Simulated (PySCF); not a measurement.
Several molecules and their computed UV-vis stick spectra, shuffled. The calculation used PySCF 2.14.0, density-fitted response routines, TDDFT PBE0/def2-SVPD, vertical, gas phase, core orbitals frozen in the response. Geometries: PBE0-D3(BJ)/def2-SVP; one conformer of each isolated species. Triplets are in the Tamm–Dancoff approximation. Atoms past krypton carry core potentials; spin–orbit coupling is left out.

A. `CC(=O)C1=CC=CS1`
B. `[CH3][Ge]([CH3])([SH])[SH]`
C. `C[C]#[Mo]([NH2])([NH2])[NH2]`
D. `[NH]=[V]([F])([F])[F]`

Lowest singlet levels (six at most, fewer where fewer were computed) with oscillator strengths:

1. 5.54 eV (f 0.020); 5.83 eV (f 0.003); 5.95 eV (f 0.090); 6.23 eV (f 0.045); 6.62 eV (f 0.018); 6.86 eV (f 0.004); T1 5.07 eV
2. 3.83 eV (f 0.000); 4.83 eV (f 0.224); 5.03 eV (f 0.072); 6.26 eV (f 0.002); 6.47 eV (f 0.000); 6.50 eV (f 0.000); T1 3.14 eV
3. 3.86 eV (f 0.000); 4.22 eV (f 0.002 summed over 2 states); 4.47 eV (f 0.007); 5.27 eV (f 0.000); 5.55 eV (f 0.002 summed over 2 states); 5.61 eV (f 0.014 summed over 2 states); T1 3.10 eV
4. 4.36 eV (f 0.000); 4.68 eV (f 0.001 summed over 2 states); 4.97 eV (f 0.002 summed over 2 states); 5.00 eV (f 0.000); 5.06 eV (f 0.037); 5.26 eV (f 0.113 summed over 2 states) [of 10 roots; the last level is left out, as the window may have cut its degenerate partner]; T1 3.53 eV

Question: Match each spectrum to its molecule.

Answer: 1 = B, 2 = A, 3 = D, 4 = C.
- A: S1 at 3.83 eV, HOMO-1→LUMO (95%); Löwdin shares by element: HOMO carbon 77% or more (atoms not listed hold the other 23%); LUMO carbon 32% or more, oxygen 17%, sulfur 14% (atoms not listed hold the other 38%); HOMO -7.31 and LUMO -1.89 eV; point group Cs, 3 of its 6 listed states under f = 0.0005.
- B: S1 at 5.54 eV, HOMO→LUMO (92%); Löwdin shares by element: HOMO sulfur 85%, germanium 4%; LUMO sulfur 59%, germanium 19%, carbon 5% or more (atoms not listed hold the other 17%); HOMO -7.09 and LUMO -0.15 eV; point group C2.
- C: S1 at 4.36 eV, HOMO-2/HOMO-1→LUMO+1/LUMO+2 (≥97%); for S1 the Löwdin share of molybdenum is 39% in HOMO-1 and 48% in LUMO+1; HOMO -6.41 and LUMO -0.03 eV; point group C3v, 3 of its 9 listed states under f = 0.0005.
- D: S1 at 3.86 eV, HOMO-1/HOMO→LUMO/LUMO+1 (≥81%); for S1 the Löwdin share of vanadium is 20% in HOMO and 71% in LUMO; HOMO -9.74 and LUMO -3.37 eV; point group C3v, 2 of its 9 listed states under f = 0.0005.
A and D have S1 within 0.04 eV of each other; their strongest listed levels stand at 4.83 eV (f 0.224) and 5.61 eV (f 0.014).

A slash joins orbitals within 0.01 eV of each other, whose weights are summed (≥ marks a lower bound).

Time and hardware: 4 timed runs behind this (TDDFT PBE0/def2-SVPD; inputs of 6 to 15 atoms) needed 12 s to 3.9 min of wall time each, on one thread of Arm Neoverse V1 or Intel Xeon at 2.5 GHz (where recorded). Some hosts were shared with other jobs.
